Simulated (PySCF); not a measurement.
Nuclear quadrupole coupling in Ti(C5H4Me)Br3

Species: Ti(C5H4Me)Br3, C6H7Br3Ti (singlet state).
Cartesian coordinates in Å at the PBE0-D3(BJ)/def2-SVP level; atoms count from 1:
```
atom  x, y, z in Å
Ti1   -0.2670   -0.4912   -1.3300
C2     0.3349    0.5377    0.6754
C3     1.1854    1.7626    0.6519
C4    -1.0848    0.4936    0.6196
C5    -1.4946   -0.8581    0.6057
C6    -0.3314   -1.6671    0.6787
C7     0.7892   -0.8100    0.7274
H8     2.1577    1.5560    0.1841
H9     1.3658    2.1243    1.6770
H10    0.6970    2.5691    0.0871
H11   -1.7406    1.3585    0.5449
H12   -2.5170   -1.2183    0.5016
H13   -0.3077   -2.7548    0.6474
H14    1.8315   -1.1230    0.7472
Br15   1.9310   -0.4937   -2.2070
Br16  -1.2818    1.3583   -2.3927
Br17  -1.2963   -2.3445   -2.3579
```

Field gradients from the PBE0/pcSseg-1 (pcSseg-2 on Ti) density (PySCF, non-relativistic), principal values in atomic units, ordered |Vxx| ≤ |Vyy| ≤ |Vzz|:

```
atom      Vxx      Vyy     Vzz
Br15  -0.4036  -1.4687  1.8723
Br16  -0.4018  -1.4711  1.8729
Br17  -0.2712  -1.5021  1.7733
```

Find the asymmetry η = (Vxx − Vyy)/Vzz and the couplings χ = eQV/h (234.96 MHz × Q in barn × V in au), with Q(79Br) = 0.313 b.

| atom | environment | nucleus | η | χzz (MHz) | χxx (MHz) | χyy (MHz) |
| --- | --- | --- | --- | --- | --- | --- |
| Br15 | bromine bonded to Ti | 79Br | 0.57 | 137.7 | -29.7 | -108.0 |
| Br16 | bromine bonded to Ti | 79Br | 0.57 | 137.7 | -29.5 | -108.2 |
| Br17 | bromine bonded to Ti | 79Br | 0.69 | 130.4 | -19.9 | -110.5 |

What is Vzz at Br15 in SI units (1 au = 9.71736 × 10²¹ V/m²)?

1.8723 au = 18.194 × 10²¹ V/m².

And the gradient at the other heavy atoms, for which no coupling is worked out here?

```
atom                      environment  Vzz (au)     η
 Ti1  titanium bonded to 3 Br and 5 C    -0.078  0.91
  C2      carbon bonded to 3 C and Ti     0.289  0.13
  C3       carbon bonded to C and 3 H     0.113  0.31
  C4   carbon bonded to 2 C, Ti and H     0.302  0.19
  C5   carbon bonded to 2 C, Ti and H     0.282  0.20
  C6   carbon bonded to 2 C, Ti and H     0.294  0.21
  C7   carbon bonded to 2 C, Ti and H     0.298  0.19
```

What couplings would deuterons (Q(2H) = 0.00286 b) have in place of the hydrogens, at this geometry?

| atom | bonded to | bond length (Å) | Vzz (au) | η | χzz (kHz) |
| --- | --- | --- | --- | --- | --- |
| H8 | C3 | 1.099 | 0.2891 | 0.04 | 194 |
| H9 | C3 | 1.102 | 0.2896 | 0.02 | 195 |
| H10 | C3 | 1.099 | 0.2888 | 0.04 | 194 |
| H11 | C4 | 1.088 | 0.3090 | 0.05 | 208 |
| H12 | C5 | 1.089 | 0.3088 | 0.05 | 208 |
| H13 | C6 | 1.088 | 0.3092 | 0.05 | 208 |
| H14 | C7 | 1.088 | 0.3085 | 0.06 | 207 |

Isolated species at its PBE0-D3(BJ)/def2-SVP geometry, gas phase. The calculation is non-relativistic, for bromine too. The basis is small and wasn't made for field gradients, so the couplings can be 20 % off.

These values come from a run that also computed NMR shieldings. Hardware: 2 threads, Intel Xeon at 2.60 GHz (x86_64) (shared host). Cost: 1.9 min wall, 4.1 min CPU (with the writing of density and orbital grids), 2.9 GiB resident at most.
